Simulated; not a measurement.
Relaxation path of In2F4 (start arrangement: two monomers face to face). Calculation: B3LYP (VWN5)-D3(BJ)/def2-TZVP with def2 ECPs, restricted.

```xyz
6

In     0.0000     0.0000    -1.9200
In     0.0000     0.0000     1.9200
F      1.9900     0.0000    -1.9200
F     -1.9900     0.0000    -1.9200
F      0.0000     1.9900     1.9200
F      0.0000    -1.9900     1.9200
```
Charge 0, spin multiplicity 1.

Energy above the end point at the optimiser's evaluations (trial steps that it rejected included):

(evaluation, kcal/mol): (1, 63.29); (2, 48.38); (3, 29.33); (4, 16.24); (5, 7.66); (6, 1.52); (7, 0.01); (8, 0.00); (9, 0.00)

Distances along the way (Å):

```
evaluation  In1–In2
----------  -------
1              3.84
2              3.45
4              2.68
5              2.69
7              2.73
9              2.73
```

Outcome: the atoms rearrange to a network that is three-dimensional, 5 bonds (4 F with 1 neighbour, 2 In with 3 neighbours), SMILES [F][In]([F])[In]([F])[F]; minimum (D2d). Spin–orbit coupling is left out, which matters for heavy atoms. Another start of this set ends 3.82 kcal/mol lower at this level (three-dimensional, 5 bonds (4 F with 1 neighbour, 1 In with 2 neighbours, 1 In with 4 neighbours); Cs).
